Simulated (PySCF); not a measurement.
H9N3Si3. Atoms are numbered in the order given.

```xyz
15

Si    -0.1038    -0.8890     1.5896
N      0.4503    -1.3988     0.0000
Si    -0.1038    -0.8890    -1.5896
N     -0.2858     0.8452    -1.4541
Si     0.2839     1.6597     0.0000
N     -0.2858     0.8452     1.4541
H      0.9531    -1.3681     2.5529
H     -1.4229    -1.4717     2.0381
H      1.2140    -2.0815     0.0000
H      0.9531    -1.3681    -2.5529
H     -1.4229    -1.4717    -2.0381
H     -1.0029     1.3132    -2.0146
H     -0.2723     3.0567     0.0000
H      1.7843     1.6937     0.0000
H     -1.0029     1.3132     2.0146
```

Geometry optimised at PBE-D3(BJ)/def2-SVP.

All values below come from PBE/def2-TZVP (PySCF).

ESP charges are fitted to the potential on shells at 1.4 to 2.0 van der Waals radii. Atomic charges (e):

| atom | ESP fit | Löwdin | IAO | meta-Löwdin |
|---|---|---|---|---|
| Si1 | 0.33 | 0.10 | [?] | 0.78 |
| N2 | -0.47 | -0.19 | [?] | -0.77 |
| Si3 | 0.33 | 0.10 | [?] | 0.78 |
| N4 | -0.54 | -0.20 | [?] | -0.79 |
| Si5 | 0.29 | 0.10 | [?] | 0.76 |
| N6 | -0.54 | -0.20 | [?] | -0.79 |
| H7 | -0.07 | -0.04 | [?] | -0.12 |
| H8 | -0.06 | -0.04 | [?] | -0.13 |
| H9 | 0.31 | 0.18 | [?] | 0.25 |
| H10 | -0.07 | -0.04 | [?] | -0.12 |
| H11 | -0.06 | -0.04 | [?] | -0.13 |
| H12 | 0.33 | 0.18 | [?] | 0.24 |
| H13 | -0.06 | -0.04 | [?] | -0.10 |
| H14 | -0.03 | -0.03 | [?] | -0.11 |
| H15 | 0.33 | 0.18 | [?] | 0.24 |

### Question
Complete the blanks. (Estimate from the structure and the level; the computed values follow.)

### Answer

- Si1, IAO: 0.95
- N2, IAO: -0.92
- Si3, IAO: 0.95
- N4, IAO: -0.93
- Si5, IAO: 0.93
- N6, IAO: -0.93
- H7, IAO: -0.15
- H8, IAO: -0.16
- H9, IAO: 0.28
- H10, IAO: -0.15
- H11, IAO: -0.16
- H12, IAO: 0.27
- H13, IAO: -0.13
- H14, IAO: -0.15
- H15, IAO: 0.27

Computed Mayer and Wiberg (Löwdin basis) orders of the bonds:
```
bond     Mayer  Wiberg
-------  -----  ------
Si1–N2    1.13    1.38
N2–Si3    1.13    1.38
Si3–N4    1.15    1.41
N4–Si5    1.12    1.38
Si1–N6    1.15    1.41
Si5–N6    1.12    1.38
Si1–H7    0.92    0.92
Si1–H8    0.92    0.93
N2–H9     0.89    0.88
Si3–H10   0.92    0.92
Si3–H11   0.92    0.93
N4–H12    0.89    0.89
Si5–H13   0.93    0.92
Si5–H14   0.94    0.92
N6–H15    0.89    0.89
```
